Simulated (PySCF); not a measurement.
Level of theory: PBE-D3(BJ)/def2-TZVP // r2SCAN-D4/def2-TZVP run with PySCF. Isolated molecules, 0 K electronic values unless said otherwise. One relaxed conformer stands for a flexible species; it need not be the lowest. Delta-SCF ions had no search for a lower state. 

Reference species (SMILES): `C(O)[SiH3]` (H–O–C–Si torsion 60°) (neutral, multiplicity 1).

```json
{
 "HOMO–LUMO gap": "5.65 eV",
 "vertical ionisation energy (Delta-SCF)": "9.72 eV"
}
```

Changed species: `O[SiH2]C` (C–Si–O–H torsion 70°).

Question: Predict the effect on the HOMO–LUMO gap and vertical ionisation energy (Delta-SCF).

Answer: the HOMO–LUMO gap increases by 0.89 eV, to 6.54 eV; the vertical ionisation energy (Delta-SCF) rises by 0.57 eV, to 10.29 eV.
